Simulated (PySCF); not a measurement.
One ligand Y is varied and pulled off as a radical: Ta(F)4–Y. Isolated molecules, 0 K electronic values unless said otherwise. One relaxed conformer stands for each flexible species; it need not be the lowest. Multiplicities are imposed; where one is given, others were not computed. Strings in code marks are SMILES.

Calculation: PBE-D3(BJ)/def2-TZVP // PBE-D3(BJ)/def2-SVP in PySCF. All candidates: neutral, multiplicity 1. 

```yaml
HOMO: -9.32 eV
HOMO–LUMO gap: 6.03 eV
LUMO: -3.29 eV
```

### Question
Identify which member has these values.
A. [Ta(F)4(OH)]
B. [Ta(F)4(CH3)]
C. [Ta(F)4(OCH3)]

### Answer
A, [Ta(F)4(OH)]. The others give [Ta(F)4(OCH3)]: -8.49 eV, 5.80 eV, -2.68 eV; [Ta(F)4(CH3)]: -8.29 eV, 4.90 eV, -3.39 eV
